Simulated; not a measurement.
Reactions of C2H7B2F, SMILES `CBB(C)F`.

Program: an electronic-structure code. Geometries: PBE0-D4/def2-TZVP. ΔE: electronic, gas phase. CCSD(T)/CBS adds triple-zeta CCSD(T) − MP2 to the extrapolated MP2 energy (def2 sets, frozen cores). This one scheme is used for every species. DFT in def2-TZVPP. Triplets are unrestricted, without spin–orbit coupling. def2 core potentials past Kr. For Ga, I outer-core shells are correlated without core-valence functions, which leaves a few kJ/mol of doubt a bond. Scalar relativity is left out up to krypton. One conformer a species, not always the lowest.

| reaction | PBE0-D4 (eV) | MP2/CBS(def2) (eV) |
| --- | --- | --- |
| `CBB(C)F` + `BN(C)[SiH3]` → `BN(C)B(C)F` + `CB[SiH3]` | -0.71 | -0.62 |
| `CBB(C)F` → `BC(B)(C)F` | 2.65 | 2.72 |
| `CBB(C)F` → `CBBF` + `[CH2]` (triplet) | 5.08 | 5.21 |
| `CBB(C)F` + `N=CCF` → `CB(F)BC=N` + `CCF` | 0.19 | 0.17 |
| `CBB(C)F` + `C[SiH2][SiH2]Cl` → `CB[SiH2][SiH2]Cl` + `CB(C)F` | -0.37 | -0.32 |
| `CBB(C)F` + `[Cl][Ga]([Cl])[I]` → `CB(F)BCl` + `[CH3][Ga]([Cl])[I]` | 0.15 | 0.07 |
| `CBB(C)F` + ethylene → `C=CBB(C)F` + CH₄ | -0.28 | -0.31 |
| `CBB(C)F` + `C=N` → `CB(F)BC=N` + CH₄ | -0.07 | -0.05 |
| `CBB(C)F` + `BCCCl` → `BCBC` + `CB(F)CCl` | -0.94 | -0.99 |
| `CBB(C)F` + ethanol → `CCOB(C)F` + `BC` | -1.76 | -1.89 |

Problem. Give the CCSD(T)/CBS values in the same order. (An estimate is asked.)

Solution. Computed: -0.66, 2.74, 5.08, 0.16, -0.33, 0.09, -0.28, -0.05, -0.94, -1.84 eV.

Largest T1 diagnostic: 0.015, for `CB(F)BC=N`.

Wall-clock times of runs on species here (3 to 14 atoms): PBE0-D4/def2-TZVPP single point (26 runs), 0.25 to 11 s each on 2 to 4 threads, plus one NVIDIA H100 GPU for one of the runs; PBE0-D4/def2-TZVP vibrational analysis (19 runs), 1.7 s to 7.8 min each on 2 to 4 threads. They ran on various AMD EPYC, Arm Neoverse and Intel Xeon processors (where recorded). Some hosts and some GPUs were shared, and the program was a development build.
